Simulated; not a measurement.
The numbers below are computed, except where a source is named.
Problem. The mean radii <r> (bohr) of the occupied orbitals of an atom or ion are listed with their occupations. Level of theory: non-relativistic Kohn-Sham, PBE, spin-polarised, spherical densities, point nucleus (a radial shooting solver on a logarithmic mesh with Libxc functionals).

| orbital | occ. | <r> |
|---|---|---|
| 1s up | 1 | 0.01373 |
| 1s down | 1 | 0.01373 |
| 2s up | 1 | 0.05709 |
| 2s down | 1 | 0.05709 |
| 2p up | 3 | 0.04804 |
| 2p down | 3 | 0.04804 |
| 3s up | 1 | 0.1402 |
| 3s down | 1 | 0.1402 |
| 3p up | 3 | 0.1324 |
| 3p down | 3 | 0.1324 |
| 3d up | 5 | 0.1139 |
| 3d down | 5 | 0.1139 |
| 4s up | 1 | 0.2900 |
| 4s down | 1 | 0.2900 |
| 4p up | 3 | 0.2870 |
| 4p down | 3 | 0.2870 |
| 4d up | 5 | 0.2782 |
| 4d down | 5 | 0.2782 |
| 4f up | 7 | 0.2568 |
| 4f down | 7 | 0.2568 |
| 5s up | 1 | 0.5679 |
| 5s down | 1 | 0.5678 |
| 5p up | 3 | 0.5815 |
| 5p down | 3 | 0.5813 |
| 5d up | 5 | 0.6138 |
| 5d down | 5 | 0.6136 |
| 5f up | 7 | 0.6954 |
| 5f down | 6 | 0.6947 |
| 6s up | 1 | 1.123 |
| 6s down | 1 | 1.124 |
| 6p up | 3 | 1.184 |
| 6p down | 2 | 1.186 |

Name the element and its charge. Open shells, if any, are filled with parallel spins first.

Solution. Z = 110, darmstadtium, charge +12: Ds12+ in [Hg] 5f13 6p5. The 1s radius gives Z: for a bare nucleus <r> = 1.5/Z, 0.01364 bohr for Z = 110, and screening makes it slightly larger (0.01373 here). The occupations add up to 98, and the charge is Z minus that.

Timing: the calculation behind this took 0.31 s of wall time on one thread (processor not recorded).
